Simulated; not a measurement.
Species: At39+. Configuration: [Kr] 4d10.

All-electron calculation, scalar-relativistic Kohn-Sham, PBE, spin-polarised, spherical densities, finite nucleus; Fermi nuclear charge, rms radius 5.5391 fm. Program: a radial shooting solver on a logarithmic mesh with Libxc functionals.

Energy parts (hartree):
| part | energy |
|---|---|
| total | -21968.6612 |
| kinetic | 25205.7460 |
| electron-nucleus | -52146.2344 |
| Hartree | 5315.6044 |
| exchange-correlation | -343.7773 |

Orbitals (lengths in bohr, moments of r in powers of bohr):
orbital  occ.  eigenvalue (hartree)       <r^4>
1s          2             -3582.879   2.955e-07
2s          2             -699.1285  0.00004201
2p          6             -603.8453  0.00003573
3s          2             -215.9092    0.001454
3p          6             -188.7827    0.001632
3d         10             -162.6187    0.001237
4s          2             -90.95364     0.02406
4p          6             -81.30281     0.02956
4d         10             -71.08214     0.03197

The highest occupied level is 4d at -1934.2 eV. Summed over all electrons, <r^2> = 3.164 bohr^2, which gives a Langevin (diamagnetic) susceptibility term of -2.51 x 10^-6 cm^3/mol. The density falls to 0.001 e/bohr^3 at r = 1.01 bohr.

Timing: the calculation behind this took 0.25 s (wall time) on one thread (processor not recorded).
